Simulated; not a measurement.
Calculated with an electronic-structure code (gas phase, PBE0-D4/def2-TZVP geometries, no zero-point term in ΔE). CCSD(T)/CBS adds triple-zeta CCSD(T) − MP2 to the extrapolated MP2 energy (def2 sets, frozen cores). This one scheme is used for every species. Functionals use def2-TZVPP. B3LYP here is the variant with VWN-RPA as its local correlation; programs differ in this. Elements past krypton have def2 core potentials. For Te outer-core shells are correlated without core-valence functions, which leaves a few kJ/mol of doubt a bond. Each species was taken in one conformer, which may not be the lowest.

`CC[SiH2][TeH]` + H–F → `CC[SiH2]F` + H₂Te  (ligand exchange at the Si–Te bond)

Task: Is it downhill or uphill in electronic energy at CCSD(T)/CBS, and by how much? (An estimate is asked.)

Result: the program gave: Downhill: ΔE = -65.5 kJ/mol.

Task: What do these levels give: PBE-D4, B3LYP-D4, ωB97M-V, B2PLYP, r2SCAN, B3LYP, HF/def2-TZVPP, SCS-MP2/def2-TZVPP, HF/def2-QZVPP, SCS-MP2/def2-QZVPP, HF/CBS(def2), MP2/CBS(def2)? (Best estimate.)

Result: the program gave: PBE-D4 -57.9, B3LYP-D4 -75.8, ωB97M-V -77.0, B2PLYP -82.0, r2SCAN -76.5, B3LYP -88.4, HF/def2-TZVPP -101.9, SCS-MP2/def2-TZVPP -75.8, HF/def2-QZVPP -103.9, SCS-MP2/def2-QZVPP -72.1, HF/CBS(def2) -104.2, MP2/CBS(def2) -56.1 kJ/mol.

Largest T1 diagnostic among the species: 0.010.

The D4 term adds +12.5 kJ/mol with B3LYP and +7.0 kJ/mol with PBE0; it sums over pairs of atoms, weighted by their polarisabilities, and B3LYP, whose exchange is more repulsive, gets the larger term. In def2-TZVPP, CCSD(T) changes the Hartree–Fock value by +28.4 kJ/mol (the triples alone add +5.1 kJ/mol) and MP2 changes it by +37.8 kJ/mol.

Wall-clock times of runs on species here (2 to 12 atoms): B97M-V/def2-TZVPP single point (3 runs), 0.45 to 8.5 s each on 2 threads; PBE0-D4/def2-TZVP vibrational analysis (3 runs), 1.2 s to 1.7 min each on 2 threads, plus one NVIDIA H100 GPU for one of the runs; wB97M-V/def2-TZVPP single point (4 runs), 0.55 to 12 s each on 2 to 4 threads; MP2/def2-QZVPP single point, 16 s on 4 threads. They ran on AMD EPYC 7R13 or Intel Xeon Platinum 8559C (where recorded). Some hosts and some GPUs were shared, and the program was a development build.
